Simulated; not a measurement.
Reactions of C2H6FISi, SMILES `CC[SiH](F)I`.

Gas-phase electronic energies from the program, PBE0-D4/def2-TZVP geometries. CCSD(T)/CBS adds triple-zeta CCSD(T) − MP2 to the extrapolated MP2 energy (def2 sets, frozen cores). This one scheme is used for every species. DFT in def2-TZVPP. Elements past krypton have def2 core potentials. For I outer-core shells are correlated without core-valence functions, which leaves a few kJ/mol of doubt a bond. One conformer a species, not always the lowest.

| reaction | B2PLYP (kJ/mol) | CCSD(T)/CBS(def2) (kJ/mol) |
| --- | --- | --- |
| `CC[SiH](F)I` + SiH₄ → `CC[SiH](F)[SiH3]` + HI | 103 | 107 |
| `CC[SiH](F)I` + BH₃ → `B[SiH](F)CC` + HI | 116 | 121 |
| `CC[SiH](F)I` → `FI` + `CC[SiH]` | 618 | 629 |
| `CC[SiH](F)I` → `CC[Si]F` + HI | 281 | 295 |
| `CC[SiH](F)I` + H₂O → ethanol + `F[SiH2]I` | 84 | 98 |
| `CC[SiH](F)I` + `[AlH3]` → `CC[SiH](F)[AlH2]` + HI | 105 | 109 |
| `CC[SiH](F)I` + H₂ → `F[SiH2]I` + ethane | -21 | -10 |
| `CC[SiH](F)I` + `FCOCS` → `F[SiH](S)I` + `CCCOCF` | -74 | -74 |
| `CC[SiH](F)I` → `FC[SiH2]CI` | 337 | 340 |
| `CC[SiH](F)I` → `CCI` + `F[SiH]` | 324 | 335 |

Largest T1 diagnostic: 0.015, for `F[SiH]`.

Wall-clock times of runs on species here: PBE0-D4/def2-TZVP vibrational analysis (17 runs), 0.15 s to 4.4 min each. They ran on 2 to 4 threads of various AMD EPYC, Arm Neoverse and Intel Xeon processors (where recorded). Some shared hosts; development build.
